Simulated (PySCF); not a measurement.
## Finite-field polarisability of O²⁺ (oxygen, charge +2)

[He] 2s2 2p2, high-spin 3P determinant. Computed with PySCF 2.14 in aug-cc-pwCVTZ, with no relativity, point nucleus. Frozen: 1s2. Energy changes in a uniform field (μhartree):

| axis | F (au) | HF | MP2 | CCSD | CCSD(T) |
| --- | --- | --- | --- | --- | --- |
| x | 0.01 | -95.914 | -87.760 | -87.469 | -87.467 |
| x | 0.02 | -383.635 | -351.083 | -349.891 | -349.880 |
| y | 0.011 | -105.403 | -100.210 | -98.700 | -98.660 |
| y | 0.022 | -421.595 | -400.846 | -394.798 | -394.640 |

By symmetry the remaining axis equals y.

(1) Derive α along x at CCSD(T) from the two fields.

(2) And the mean polarisability at each level?

Results:

(1) With ΔE = −αF²/2 − γF⁴/24, α = −(16 ΔE(F) − ΔE(2F))/(6F²) = 1.749 bohr³.

(2) The components xx, yy, zz at CCSD(T) are 1.749, 1.631, 1.631, the third axis being equal by symmetry to one of the two computed. Means: HF 1.801, MP2 1.689, CCSD 1.671, CCSD(T) 1.670 bohr³.
